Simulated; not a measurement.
Total energies of ZrCp*Br3 (C₁₀H₁₅Br₃Zr) from the program at PBE0-D4/def2-TZVP, gas phase (1 Eh = 27.2114 eV = 2625.5 kJ/mol). The reference geometry is relaxed at PBE-D4/def2-SVP.

```csv
state,geometry,energy (Eh)
charge 0 singlet,reference,-8158.72523
charge 1 doublet,reference,-8158.41433
charge -1 doublet,reference,-8158.75591
free Zr atom (triplet),–,-46.88229
free C atom (triplet),–,-37.80537
free H atom (doublet),–,-0.50104
free Br atom (doublet),–,-2573.81189
```

In the def2 sets Zr takes a core potential; there is no spin–orbit coupling. Single mean-field runs in def2-TZVP are fitted with def2-universal-jkfit.

(1) Work out the vertical ionisation energy to the doublet.

(2) Work out the vertical electron affinity, to the doublet.

(3) Give the fundamental gap IE − EA, the Mulliken electronegativity (IE + EA)/2 and the hardness (IE − EA)/2.

(4) What is the binding energy per atom against free atoms?

(1) E(charge 1 doublet) − E(charge 0 singlet) = -8158.41433 − (-8158.72523) = 0.31090 Eh = 8.46 eV. For comparison, −ε of the highest occupied level is 7.10 eV at this level, 1.36 eV less.

(2) E(charge 0 singlet) − E(charge -1 doublet) = -8158.72523 − (-8158.75591) = 0.03068 Eh = 0.83 eV. The basis lacks diffuse functions, which makes affinities too small.

(3) From the values in Eh: IE − EA = 0.31090 − 0.03068 = 0.28022 Eh = 7.63 eV; (IE + EA)/2 = 4.65 eV; (IE − EA)/2 = 3.81 eV. The HOMO–LUMO gap of the same run is 5.08 eV, 2.55 eV smaller than the fundamental gap.

(4) Atoms: 1 × (-46.88229) + 10 × (-37.80537) + 15 × (-0.50104) + 3 × (-2573.81189) = -8153.88726 Eh. Binding: -8153.88726 − (-8158.72523) = 4.83797 Eh = 131.65 eV, or 4.54 eV for each of 29 atoms (no zero-point energy, no counterpoise term).

At PBE0-D4/def2-TZVP the highest occupied level of the charge -1 doublet lies above zero (up to 0.48 eV). By energy differences its removal costs 0.83 eV (vertical, to the charge 0 singlet, at PBE0-D4/def2-TZVP); self-interaction error and the lack of diffuse functions both raise the level.

Time and hardware: 3 timed runs behind this (PBE0-D4/def2-TZVP single point; inputs of 29 atoms) needed 7.5 to 47 s of wall time each, on one NVIDIA H100 GPU, with 2 threads of AMD EPYC 7R13. Launch command: `dft run in.yaml --threads 2 --pin off --events-out ev --progress --plain --max-ram 32768MiB --backend cuda --devices 0, --max-vram 18GiB`. The hosts and some GPUs were shared, and the program was a development build.
